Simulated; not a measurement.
Reactions of `O=[CH][GeH3]`.

Gas-phase electronic energies from the program, PBE0-D4/def2-TZVP geometries. CCSD(T)/CBS is the MP2 limit (def2-TZVPP, def2-QZVPP) plus CCSD(T) − MP2 in def2-TZVPP, frozen cores. This one scheme is used for every species. Functionals use def2-TZVPP. For Ge outer-core shells are correlated without core-valence functions, which leaves a few kJ/mol of doubt a bond. Scalar relativity is left out up to krypton. Each species was taken in one conformer, which may not be the lowest.

```json
{"reaction": "`O=[CH][GeH3]` + `N[SiH]([SiH3])S` → `O=[CH][GeH2][SiH3]` + `N[SiH2]S`", "CCSD(T)/CBS(def2) (kJ/mol)": "?"}
{"reaction": "`O=[CH][GeH3]` + `OPO` → `O[P](O)[GeH3]` + `C=O`", "CCSD(T)/CBS(def2) (kJ/mol)": "-28"}
{"reaction": "`O=[CH][GeH3]` + `N[SiH2]S` → `N[SiH2][S][GeH3]` + `C=O`", "CCSD(T)/CBS(def2) (kJ/mol)": "-78"}
{"reaction": "`O=[CH][GeH3]` + `C[SiH2]BCl` → `O=[CH][GeH2][Cl]` + `B[SiH2]C`", "CCSD(T)/CBS(def2) (kJ/mol)": "31"}
{"reaction": "`O=[CH][GeH3]` + CH₃NH₂ → `CNC=O` + GeH₄", "CCSD(T)/CBS(def2) (kJ/mol)": "?"}
{"reaction": "`O=[CH][GeH3]` + `C[BH][GeH2][CH3]` → `[CH3][GeH2][GeH3]` + `CBC=O`", "CCSD(T)/CBS(def2) (kJ/mol)": "-66"}
{"reaction": "`O=[CH][GeH3]` + `O[SiH](O)O` → `O[SiH](O)[O][GeH3]` + `C=O`", "CCSD(T)/CBS(def2) (kJ/mol)": "-61"}
{"reaction": "`O=[CH][GeH3]` + `O=CO` → `O=C[O][GeH3]` + `C=O`", "CCSD(T)/CBS(def2) (kJ/mol)": "-59"}
{"reaction": "`O=[CH][GeH3]` + `[F][Al]1[CH2][SiH2]1` → `[GeH3][Al]1[CH2][SiH2]1` + `O=CF`", "CCSD(T)/CBS(def2) (kJ/mol)": "?"}
{"reaction": "`O=[CH][GeH3]` + `C=NC(N)(O)F` → `N[C](O)(F)[GeH3]` + `C=NC=O`", "CCSD(T)/CBS(def2) (kJ/mol)": "-5"}
```

(1) Fill in the missing values. (Estimate.)

Largest T1 diagnostic: 0.016, for `C=NC=O`.

Results:

(1) Computed: `O=[CH][GeH3]` + `N[SiH]([SiH3])S` → `O=[CH][GeH2][SiH3]` + `N[SiH2]S`: -22.5 kJ/mol; `O=[CH][GeH3]` + CH₃NH₂ → `CNC=O` + GeH₄: -85.4 kJ/mol; `O=[CH][GeH3]` + `[F][Al]1[CH2][SiH2]1` → `[GeH3][Al]1[CH2][SiH2]1` + `O=CF`: +107.3 kJ/mol.

Wall-clock times of runs on species here (4 to 13 atoms): PBE0-D4/def2-TZVPP single point (27 runs), 0.35 to 11 s each on 2 to 4 threads; CCSD(T)/def2-QZVPP single point (4 runs), 7 s to 8 min each on 2 to 4 threads; PBE0-D4/def2-TZVP relaxation (27 runs), 2.5 s to 3.9 min each on 2 to 4 threads, plus one NVIDIA H100 GPU for one of the runs; PBE0-D4/def2-TZVP vibrational analysis (22 runs), 4 s to 6.4 min each on 2 to 4 threads. They ran on various AMD EPYC, Arm Neoverse and Intel Xeon processors (where recorded). Some hosts and some GPUs were shared with other jobs. The program was a development build.
